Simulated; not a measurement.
A set of 12 reactions (ligand exchange), with CCSD(T)/CBS values in kJ/mol:

```
                                                                                            reaction      ΔE
                                             `BC(C)(F)[SiH3]` + `NC(N)S` → `NC(S)N[SiH3]` + `BC(C)F`   -58.1
                                           `BN(C)[SiH2]F` + `CO[SiH2]N` → `CO[SiH2]N[SiH2]F` + `BNC`   -22.7
                       `[SiH3][O][Mg][O][SiH3]` + `ClB[SeH]` → `[SiH3][Se]BCl` + `[OH][Mg][O][SiH3]`    66.0
                                                                   `SBBCl` + CH₃NH₂ → `CNBS` + `BCl`  -132.5
                                `[AlH2][S][AlH2]` + `OCS[SiH3]` → `[AlH2][O]CS[SiH3]` + `[AlH2][SH]`   -35.8
`F[C@@H]1[O][Ge@H]1[SiH3]` + `[OH][GeH]([OH])[OH]` → `[OH][GeH]([OH])[O][SiH3]` + `F[CH]1[O][GeH2]1`   -72.3
                    `CN([SiH3])[SiH3]` + `[OH][Al]([F])[SH]` → `[F][Al]([SH])[O][SiH3]` + `CN[SiH3]`   -54.6
                                 `NC[SiH2][GeH3]` + `O[SiH](O)O` → `O[SiH](O)[O][GeH3]` + `NC[SiH3]`   -17.1
                                                `[SiH3]C[SiH]1CC1` + HBr → `Br[SiH]1CC1` + `C[SiH3]`   -87.7
              `[OH][GeH2][O][SiH](O)O` + `O[Si](O)(F)F` → `O[SiH](O)O[Si](O)(F)F` + `[OH][GeH2][OH]`     2.5
                                             `C[SiH2]N` + `N[SiH](N)Cl` → `N[SiH2]N[SiH](N)Cl` + CH₄   -82.1
                                        `B[CH]([SiH3])[GeH3]` + `CNC` → `C[N](C)[GeH3]` + `BC[SiH3]`     6.6
```

Gas-phase electronic energies from the program, PBE0-D4/def2-TZVP geometries. CBS: MP2 limit from def2 TZ/QZ plus the TZ coupled-cluster correction, frozen cores. This one scheme is used for every species. Functionals use def2-TZVPP. For Br, Ge, Mg, Se outer-core shells are correlated without core-valence functions, which leaves a few kJ/mol of doubt a bond. Scalar relativity is left out up to krypton. One conformer a species, not always the lowest. Close contacts that the SMILES don't draw, and that count in the energies: S···Al 2.50 Å in `[AlH2][O]CS[SiH3]`.

Give the mean, mean absolute and largest difference (level minus CCSD(T)/CBS, kJ/mol) for: PBE-D4, r2SCAN-D4, PBE0-D4, ωB97X-V, ωB97M-V, r2SCAN, PBE0, HF/def2-TZVPP, CCSD/def2-TZVPP, CCSD(T)/def2-TZVPP, HF/def2-QZVPP, SCS-MP2/def2-QZVPP, HF/CBS(def2), MP2/CBS(def2). (An estimate is asked.)

The program gave:
| level | mean | mean absolute | largest |
| --- | --- | --- | --- |
| PBE-D4 | 4.7 | 8.7 | 23.0 |
| r2SCAN-D4 | 0.1 | 3.5 | 10.5 |
| PBE0-D4 | 2.5 | 5.2 | 13.6 |
| ωB97X-V | -1.6 | 2.0 | -5.4 |
| ωB97M-V | -1.1 | 2.0 | 3.9 |
| r2SCAN | 0.2 | 3.8 | 10.5 |
| PBE0 | 2.8 | 6.0 | 14.5 |
| HF/def2-TZVPP | -10.0 | 15.8 | -33.8 |
| CCSD/def2-TZVPP | -1.8 | 3.2 | -7.3 |
| CCSD(T)/def2-TZVPP | -0.8 | 2.0 | -5.1 |
| HF/def2-QZVPP | -10.5 | 16.7 | -34.5 |
| SCS-MP2/def2-QZVPP | -4.1 | 4.8 | -13.7 |
| HF/CBS(def2) | -10.6 | 16.8 | -34.6 |
| MP2/CBS(def2) | -1.8 | 2.5 | -6.7 |

The largest T1 diagnostic in the set is 0.016, for `F[C@@H]1[O][Ge@H]1[SiH3]` (customary mark 0.02).

CCSD(T)/CBS is a level of theory with its own doubt, and the functionals carry their triple-zeta basis error, so these figures describe this set and don't rank the functionals.

Wall-clock times of runs on species here (2 to 15 atoms): PBE-D4/def2-TZVPP single point (48 runs), 0.3 to 5.5 s each on 2 to 4 threads, plus one NVIDIA H100 GPU for 4 of the runs; r2SCAN-D4/def2-TZVPP single point (48 runs), 0.6 to 8.5 s each on 2 to 4 threads, plus one NVIDIA H100 GPU for 4 of the runs; B97M-V/def2-TZVPP single point (33 runs), 1 to 14 s each on 2 to 4 threads; wB97M-V/def2-TZVPP single point (48 runs), 0.9 to 22 s each on 2 to 4 threads, plus one NVIDIA H100 GPU for 4 of the runs; PBE0-D4/def2-TZVP relaxation (48 runs), 0.85 to 96 s each on 2 to 4 threads, plus one NVIDIA H100 GPU for 7 of the runs; PBE0-D4/def2-TZVP vibrational analysis (33 runs), 1.7 s to 4.2 min each on 2 to 4 threads. They ran on various AMD EPYC, Arm Neoverse and Intel Xeon processors (where recorded). Some hosts and some GPUs were shared, so the times are rough. The program was a development build.
